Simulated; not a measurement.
One change: `OC#[C][GeH3]` becomes `OC#C[SeH]`.

PBE0-D4/def2-TZVP geometries, multiplicity 1. Each molecule was computed in one conformer, which needn't be the lowest.

Scalar relativity is left out up to krypton.

| property | `OC#[C][GeH3]` |
| --- | --- |
| LUMO energy (PBE/def2-TZVPP) / eV | -0.66 |
| HOMO energy (PBE/def2-TZVPP) / eV | -5.93 |
| HOMO–LUMO gap (B3LYP/def2-TZVPP) / eV | 6.85 |
| zero-point energy (PBE0-D4/def2-TZVP) / kJ/mol | 122.9 |
| ideal-gas entropy at 298 K and 1 bar (rigid rotor, harmonic PBE0-D4/def2-TZVP) / J/(mol·K) | 340 |
| HOMO energy (ωB97M-V/def2-TZVPP) / eV | -9.42 |

Problem. Give the same properties after the change, and the shifts. (An estimate is asked.)

Solution. Computed: 
```tsv
property	`OC#C[SeH]`	shift
LUMO energy (PBE/def2-TZVPP) / eV	-0.91	-0.25
HOMO energy (PBE/def2-TZVPP) / eV	-5.29	0.64
HOMO–LUMO gap (B3LYP/def2-TZVPP) / eV	5.92	-0.93
zero-point energy (PBE0-D4/def2-TZVP) / kJ/mol	82.7	-40.2
ideal-gas entropy at 298 K and 1 bar (rigid rotor, harmonic PBE0-D4/def2-TZVP) / J/(mol·K)	308	-32
HOMO energy (ωB97M-V/def2-TZVPP) / eV	-8.53	0.89
```

With PBE0 the HOMO rises by 0.76 eV and the LUMO falls by 0.28 eV, so the gap narrows by about 1.04 eV. PBE moves the HOMO by 0.64 eV and ωB97M-V by 0.89 eV. The zero-point energy changes by -40.2 kJ/mol with -6 modes. Modes under 60 cm⁻¹, often nearly free rotors, make the harmonic entropy too high.

B3LYP here is the variant with VWN-RPA as its local correlation; programs differ in this.

Spin–orbit coupling is left out; it splits and shifts lone-pair levels of the heavy atoms by tenths of an eV.

Positive LUMOs are unbound, so they and the gaps depend on the basis.

Wall-clock times of runs on species here (6 to 8 atoms): PBE0-D4/def2-TZVPP single point (2 runs), 2.2 to 3.2 s each; B97M-V/def2-TZVPP single point (2 runs), 5.5 to 9.5 s each; wB97M-V/def2-TZVPP single point (2 runs), 7 to 13 s each; PBE0-D4/def2-TZVP relaxation (2 runs), 21 to 25 s each; PBE0-D4/def2-TZVP vibrational analysis (2 runs), 66 s to 2.1 min each. They ran on 2 threads of AMD EPYC 7B13 or Arm Neoverse V2. The hosts were shared, and the program was a development build.
